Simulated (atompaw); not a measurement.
## Se (Z = 34): PAW (atompaw) pseudisation with PBE, scalar-relativistic reference atom.

- Element: selenium (Se)
- Generator: atompaw 4.2.0.5
- Type: PAW
- Functional: PBE
- Relativity: scalar-relativistic
- Frozen core: [Ar]
- Valence charge: 16
- Reference configuration: 3d10 4s2 4p2 (charge +2)
- Partial waves: 4s (bound); 4s channel at -2.35 Ry; 4p (bound); 4p channel at 3.15 Ry; 3d (bound); 3d channel at -4.75 Ry
- Local potential: bessel scheme, radius 1.90 bohr
- Core correction: smooth core density matched at 1.45 bohr
- Augmentation charge: sinc compensation charge, radius 1.75 bohr; PAW radius 1.90 bohr; waves and projectors: bloechl

(1) Is a potential produced?

## Answers

(1) No. atompaw 4.2.0.5 stopped with "atompaw: The overlap operator has at least one negative eigenvalue!": the overlap operator built from these waves and projectors is not positive definite.

The atompaw run behind this lasted 2.1 s of wall time on one thread (processor not recorded).
